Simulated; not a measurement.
Molecular dynamics of CH₆ClNSi₂

Input file:

```yaml
crystal:
  periodic: [false, false, false]
  atoms:
    - { symbol: C, position_ang: [-1.72382, 1.476829, 0.492634] }
    - { symbol: "N", position_ang: [-1.422548, 0.20962, 0.487816] }
    - { symbol: Si, position_ang: [-0.1777, -0.345575, -0.701533] }
    - { symbol: Si, position_ang: [1.609993, -1.212536, 0.387099] }
    - { symbol: Cl, position_ang: [0.434459, 1.237737, -1.988101] }
    - { symbol: H, position_ang: [-2.482191, 1.841524, 1.214219] }
    - { symbol: H, position_ang: [-1.293719, 2.258309, -0.174183] }
    - { symbol: H, position_ang: [-0.852201, -1.303637, -1.560326] }
    - { symbol: H, position_ang: [2.550284, -1.748102, -0.570564] }
    - { symbol: H, position_ang: [2.261394, -0.19405, 1.177488] }
    - { symbol: H, position_ang: [1.161347, -2.277119, 1.256052] }
basis:
  gaussian: { orbitals: STO-3G }
hamiltonian:
  xc: r2scan
  dispersion: d4
md:
  timestep: 0.5
  n_steps: 347
  ensemble: nvt_langevin
  temperature: 300.0
  initial_velocities: maxwell_boltzmann
  seed: 796031
  friction: 0.02
  masses: [{ species: H, mass: 2.014 }]
scf:
  lower_state_search: "off"
```

Launched with:

```bash
$ dft run input.yaml --threads 1 --pin off --max-ram 2048MiB --backend cpu --events-out ev --progress --plain --runs-dir out
```

It starts from a relaxed structure.

Output, in part (step lines, the closing report, with atoms numbered from 0):

```
md step     0: t =     0.00 fs  T =   272.7 K  F+E_penalty+E_count = -30549.92077659 eV  E_kin = 0.387780 eV  (13 SCF iters)
md step     1: t =     0.50 fs  T =   251.5 K  F+E_penalty+E_count = -30549.91778704 eV  E_kin = 0.357602 eV  (12 SCF iters)
md step     2: t =     1.00 fs  T =   227.2 K  F+E_penalty+E_count = -30549.90937016 eV  E_kin = 0.323021 eV  (12 SCF iters)
md step     3: t =     1.50 fs  T =   227.7 K  F+E_penalty+E_count = -30549.89573028 eV  E_kin = 0.323741 eV  (12 SCF iters)
md step     4: t =     2.00 fs  T =   231.6 K  F+E_penalty+E_count = -30549.87700196 eV  E_kin = 0.329344 eV  (12 SCF iters)
md step     5: t =     2.50 fs  T =   224.0 K  F+E_penalty+E_count = -30549.85456402 eV  E_kin = 0.318436 eV  (12 SCF iters)
md step     6: t =     3.00 fs  T =   220.7 K  F+E_penalty+E_count = -30549.83074358 eV  E_kin = 0.313760 eV  (13 SCF iters)
md step     7: t =     3.50 fs  T =   219.3 K  F+E_penalty+E_count = -30549.80831527 eV  E_kin = 0.311798 eV  (13 SCF iters)
[... lines left out ...]
md step   344: t =   172.00 fs  T =   467.3 K  F+E_penalty+E_count = -30549.58957285 eV  E_kin = 0.664374 eV  (19 SCF iters)
md step   345: t =   172.50 fs  T =   482.7 K  F+E_penalty+E_count = -30549.62380773 eV  E_kin = 0.686362 eV  (19 SCF iters)
md step   346: t =   173.00 fs  T =   501.2 K  F+E_penalty+E_count = -30549.65049485 eV  E_kin = 0.712640 eV  (19 SCF iters)
md step   347: t =   173.50 fs  T =   512.6 K  F+E_penalty+E_count = -30549.66664188 eV  E_kin = 0.728839 eV  (19 SCF iters)
Total energy: -30549.66664892 eV, -1122.6795420400 hartree
Atom 0 at    -1.620564     1.382706     0.245050 Å, force     0.259868    -0.530202     0.097716 eV/Å
Atom 1 at    -1.502371     0.083406     0.089512 Å, force     1.028815     0.542563    -0.010459 eV/Å
Atom 2 at    -0.073690    -0.451653    -0.974040 Å, force    -1.314418    -0.043427     1.038936 eV/Å
Atom 3 at     1.464235    -1.422157     0.427393 Å, force     0.236159     0.709964     0.454598 eV/Å
Atom 4 at     0.516717     1.172563    -2.190479 Å, force     0.350992    -0.015598    -0.078710 eV/Å
Atom 5 at    -2.379335     1.720381     0.986738 Å, force     0.036489     0.296016    -0.438998 eV/Å
Atom 6 at    -0.989977     2.164094    -0.270449 Å, force    -0.467754    -0.249554     0.405112 eV/Å
Atom 7 at    -0.804953    -1.368709    -1.803831 Å, force     0.307961    -0.399537    -0.585658 eV/Å
Atom 8 at     2.666668    -1.899693    -0.199780 Å, force     0.126576     0.103256    -0.326465 eV/Å
Atom 9 at     1.833817    -0.502289     1.500745 Å, force    -0.050461    -0.007293    -0.487371 eV/Å
Atom 10 at     0.913966    -2.538709     1.129045 Å, force    -0.514227    -0.406187    -0.068699 eV/Å
Dipole moment:     0.169500    -0.259724     0.220743 e Å
```

The steps, from the saved trajectory:

```
time (fs)  T (K)  potential energy less start (eV)
      0.0    273                             0.000
      5.5    184                             0.161
     11.0    125                             0.236
     16.5     95                             0.321
     22.0    107                             0.315
     27.5    177                             0.252
     33.0    241                             0.166
     38.5    240                             0.258
     44.0    218                             0.282
     49.5    226                             0.284
     55.0    183                             0.324
     60.5    210                             0.266
     66.0    219                             0.228
     71.5    290                             0.204
     77.0    329                             0.196
     82.5    301                             0.215
     88.0    217                             0.289
     93.5    238                             0.367
     99.0    211                             0.313
    104.5    289                             0.202
    110.0    281                             0.188
    115.5    207                             0.262
    121.0    256                             0.256
    126.5    210                             0.259
    132.0    190                             0.262
    137.5    276                             0.239
    143.0    230                             0.381
    148.5    227                             0.431
    154.0    341                             0.371
    159.5    334                             0.375
    165.0    356                             0.332
    170.5    363                             0.437
```

All steps were run. A run of 0.17 ps of so small a system gives no equilibrium averages. Limits of this set-up: minimal basis.

The same pairs are bonded in the first frame and the last. Pairs count as bonded within 1.25 times the sum of covalent radii (0.12 Å more for H–H).

Last frame:

```xyz
11
Properties=species:S:1:pos:R:3
C -1.621 1.383 0.245
N -1.502 0.083 0.089
Si -0.074 -0.452 -0.974
Si 1.464 -1.422 0.427
Cl 0.517 1.173 -2.191
H -2.379 1.720 0.987
H -0.990 2.164 -0.270
H -0.805 -1.369 -1.804
H 2.667 -1.900 -0.200
H 1.834 -0.502 1.501
H 0.914 -2.539 1.129
```

The run took 14 min on 1 thread of Intel(R) Xeon(R) Processor @ 2.70GHz, with other jobs on the host, peak memory 0.11 GiB.
